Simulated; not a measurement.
Results at the PBE0-D4/def2-TZVP geometry: HOMO–LUMO gap (PBE/def2-TZVPP) 3.93 eV; HOMO–LUMO gap (ωB97M-V/def2-TZVPP) 9.93 eV; HOMO energy (ωB97M-V/def2-TZVPP) -8.94 eV.

Question: Which molecule gave them?
A. `B/C=C/CC`
B. `F[SiH2]C1=C[SiH2]1`
C. `IC1C[SiH2]O1`
D. `C[Si@H]1O[C@@H]1I`

Answer: D. The others give `B/C=C/CC`: 4.19, 10.34, -10.15; `IC1C[SiH2]O1`: 4.19, 10.32, -9.36; `F[SiH2]C1=C[SiH2]1`: 4.06, 10.39, -9.46.

Wall-clock times of runs on species here: PBE0-D4/def2-TZVP relaxation (4 runs), 10 s to 2.2 min each. They ran on 4 threads of various AMD EPYC and Arm Neoverse processors. Shared hosts; development build.
